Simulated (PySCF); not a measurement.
Isomers of C7H13FOSi, mass 160.072 u with the commonest isotopes. Method used: PBE0/pcSseg-1 in PySCF (dipole) on a GFN2-xTB geometry, gas phase. One conformer each, none proved a minimum here; rigid rotors.

**Question.** Order these by out-of-plane moment Σ m c² = (Ia + Ib − Ic)/2, smallest first.
A. `[CH2:1]=[CH:2][C@@:3]1([C@@H:4]([F:5])[O:6][CH3:7])[CH2:8][CH2:9][SiH2:10]1` with C1–C2–C3–C4 -171°, C2–C3–C4–F5 70°, C3–C4–O6–C7 172°, C2–C3–C8–C9 130°, C3–C8–C9–Si10 -8°, C8–C9–Si10–C3 7°, C2–C3–Si10–C9 -127°
B. `[CH3:1][CH:2]([CH3:3])[C@@H:4]1[CH2:5][C@:6]1([SiH3:7])[C:8](=[O:9])[F:10]` with C1–C2–C4–C5 147°, C5–C6–C8–O9 164°
C. `[CH3:1][C@@:2]1([C:3](=[O:4])[F:5])[CH2:6][CH2:7][C@@H:8]([SiH3:9])[CH2:10]1` with C1–C2–C3–O4 -122°, C1–C2–C6–C7 121°, C2–C6–C7–C8 26°, C6–C7–C8–Si9 -165°, C7–C8–C10–C2 40°
D. `[CH3:1]/[C:2]([C:3](=[O:4])[F:5])=[C:6](\[SiH3:7])[CH:8]([CH3:9])[CH3:10]` with C1–C2–C3–O4 165°, C2–C6–C8–C9 -112°

**Answer.** D (60.59 u·Å²), A (89.98 u·Å²), C (91.33 u·Å²), B (119.54 u·Å²).

**Question.** Order these by rotational constant C, smallest first.
A. `[CH3:1][C@@:2]1([C:3](=[O:4])[F:5])[CH2:6][CH2:7][C@@H:8]([SiH3:9])[CH2:10]1` with C1–C2–C3–O4 -122°, C1–C2–C6–C7 121°, C2–C6–C7–C8 26°, C6–C7–C8–Si9 -165°, C7–C8–C10–C2 40°
B. `[CH2:1]=[CH:2][C@@:3]1([C@@H:4]([F:5])[O:6][CH3:7])[CH2:8][CH2:9][SiH2:10]1` with C1–C2–C3–C4 -171°, C2–C3–C4–F5 70°, C3–C4–O6–C7 172°, C2–C3–C8–C9 130°, C3–C8–C9–Si10 -8°, C8–C9–Si10–C3 7°, C2–C3–Si10–C9 -127°
C. `[CH3:1][CH:2]([CH3:3])[C@@H:4]1[CH2:5][C@:6]1([SiH3:7])[C:8](=[O:9])[F:10]` with C1–C2–C4–C5 147°, C5–C6–C8–O9 164°

**Answer.** A (614.0 MHz), C (723.0 MHz), B (760.3 MHz).

**Question.** Order these by radius of gyration √(Σ m r²/M), smallest first.
A. `[CH3:1][C@@:2]1([C:3](=[O:4])[F:5])[CH2:6][CH2:7][C@@H:8]([SiH3:9])[CH2:10]1` with C1–C2–C3–O4 -122°, C1–C2–C6–C7 121°, C2–C6–C7–C8 26°, C6–C7–C8–Si9 -165°, C7–C8–C10–C2 40°
B. `[CH3:1]/[C:2]([C:3](=[O:4])[F:5])=[C:6](\[SiH3:7])[CH:8]([CH3:9])[CH3:10]` with C1–C2–C3–O4 165°, C2–C6–C8–C9 -112°
C. `[CH2:1]=[CH:2][C@@:3]1([C@@H:4]([F:5])[O:6][CH3:7])[CH2:8][CH2:9][SiH2:10]1` with C1–C2–C3–C4 -171°, C2–C3–C4–F5 70°, C3–C4–O6–C7 172°, C2–C3–C8–C9 130°, C3–C8–C9–Si10 -8°, C8–C9–Si10–C3 7°, C2–C3–Si10–C9 -127°
D. `[CH3:1][CH:2]([CH3:3])[C@@H:4]1[CH2:5][C@:6]1([SiH3:7])[C:8](=[O:9])[F:10]` with C1–C2–C4–C5 147°, C5–C6–C8–O9 164°

**Answer.** C (2.171 Å), D (2.261 Å), B (2.362 Å), A (2.390 Å).

```csv
SMILES,point group,Ia (u·Å²),Ib (u·Å²),Ic (u·Å²),κ,μa (D),μb (D),μc (D)
C[C@@]1(C(=O)F)CC[C@@H]([SiH3])C1,C1,239.05,766.72,823.12,-0.94,1.21,2.51,0.62
CC(C)[C@@H]1C[C@]1([SiH3])C(=O)F,C1,341.16,596.91,698.99,-0.67,1.97,2.54,0.99
C=C[C@@]1([C@@H](F)OC)CC[SiH2]1,C1,331.84,512.84,664.71,-0.41,1.03,0.98,1.17
C/C(C(=O)F)=C(\[SiH3])C(C)C,C1,347.96,605.33,832.11,-0.46,2.47,1.64,0.07
```

Cost: 4 timed runs behind this (PBE0/pcSseg-1 NMR shielding; inputs of 23 atoms) needed 46 to 76 s of wall time each, on one thread of Arm Neoverse V1 or Arm Neoverse V2. The hosts were shared with other jobs, which can slow a run.
